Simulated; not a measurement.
Results at the PBE0-D4/def2-TZVP geometry: HOMO energy (PBE0/def2-TZVPP) -7.51 eV; HOMO energy (B3LYP/def2-TZVPP) -7.26 eV; LUMO energy (PBE/def2-TZVPP) -1.41 eV.

Each molecule was computed in one conformer, which needn't be the lowest.

Problem. Which molecule gave them?
A. `BN[SiH]([SiH3])S`
B. `FC1([TeH])CO1`
C. `N/C(O)=N\C=O`
D. `C[SiH2]C(=S)S`

Solution. A. The others give `FC1([TeH])CO1`: -6.65, -6.43, -1.92; `N/C(O)=N\C=O`: -7.53, -7.29, -1.77; `C[SiH2]C(=S)S`: -6.45, -6.21, -3.23.

B3LYP here is the variant with VWN-RPA as its local correlation; programs differ in this.

Wall times of runs on species here: PBE0-D4/def2-TZVP vibrational analysis (2 runs), 1.9 to 2 min each. They ran on 4 threads of Arm Neoverse V1 (where recorded). Some shared hosts; development build.
